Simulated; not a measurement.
Reactions of C₂H₇FSi₂ (`FC1C[SiH2][SiH2]1`).

Computed with an electronic-structure code on PBE0-D4/def2-TZVP structures; ΔE is electronic, products minus reactants. CCSD(T)/CBS adds triple-zeta CCSD(T) − MP2 to the extrapolated MP2 energy (def2 sets, frozen cores). This one scheme is used for every species, atoms too. Open shells (•) are unrestricted, without spin–orbit coupling. Spin–orbit coupling would lower the free atoms: a little for C, F, Si. One conformer a species, not always the lowest.

(1) Order these by ΔE at CCSD(T)/CBS, lowest first. (Best estimate.)
A. `FC1C[SiH2][SiH2]1` + H₂O → `OC1C[SiH2][SiH2]1` + H–F
B. `FC1C[SiH2][SiH2]1` + NH₃ → `NC1C[SiH2][SiH2]1` + H–F
C. `FC1C[SiH2][SiH2]1` → 2 C• + F• + 7 H• + 2 Si•
D. `FC1C[SiH2][SiH2]1` → `FC1([SiH3])C[SiH2]1`

Largest T1 diagnostic: 0.013, for `FC1([SiH3])C[SiH2]1`.

Answers

(1) B (-4.9 kcal/mol), A (-0.2 kcal/mol), D (+18.5 kcal/mol), C (+996.5 kcal/mol).

Wall-clock times of runs on species here: PBE0-D4/def2-TZVP vibrational analysis (6 runs), 0.8 s to 5.2 min each. They ran on 2 to 4 threads of AMD EPYC 7R13 or Arm Neoverse V2 (where recorded). Some shared hosts; development build.
